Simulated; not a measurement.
Species: Ti V. Configuration: [He] 2s2 2p5 3s2 3p6 3d1 (not the ground configuration). All-electron calculation, Dirac Kohn-Sham, PBE, spin-unpolarised, spherical densities, point nucleus; open shells fill j = l - 1/2 first. Program: a radial shooting solver on a logarithmic mesh with Libxc functionals.

Normalised radial functions P(r) = r R(r) (large component), r in bohr:

r           2s1/2    3s1/2
0.007247   0.3845   0.1498
0.009362   0.4714   0.1836
0.01209    0.5692   0.2216
0.01562    0.6737   0.2620
0.02034    0.7787   0.3025
0.02628    0.8621   0.3340
0.03394    0.9034   0.3483
0.04384    0.8703   0.3324
0.05664    0.7255   0.2712
0.07316    0.4358   0.1513
0.0945    -0.0109  -0.0305
0.1221    -0.5824  -0.2567
0.1577    -1.1839  -0.4776
0.2037    -1.6631  -0.6098
0.2631    -1.8597  -0.5572
0.3399    -1.6942  -0.2616
0.4391    -1.2418   0.2350
0.5672    -0.7103   0.7674
0.7326    -0.3029   1.1104
0.9464    -0.0899   1.1138
1.232     -0.0160   0.8145
1.592     -0.0017   0.4402
2.056     -0.0001   0.1684
2.656     0.0000   0.0422
3.431     0.0000   0.0062
4.432     0.0000   0.0005
5.725     0.0000   0.0000
7.396     0.0000   0.0000

2s1/2: eigenvalue -625.07 eV, 1 radial node at r = 0.0940 bohr, <r> = 0.320 bohr, 90 % of the charge inside 0.496 bohr. 3s1/2: eigenvalue -119.55 eV, 2 radial nodes at r = 0.0910, 0.392 bohr, <r> = 0.946 bohr, 90 % of the charge inside 1.40 bohr.

Timing: the calculation behind this needed 0.13 s of wall time on one thread (processor not recorded).
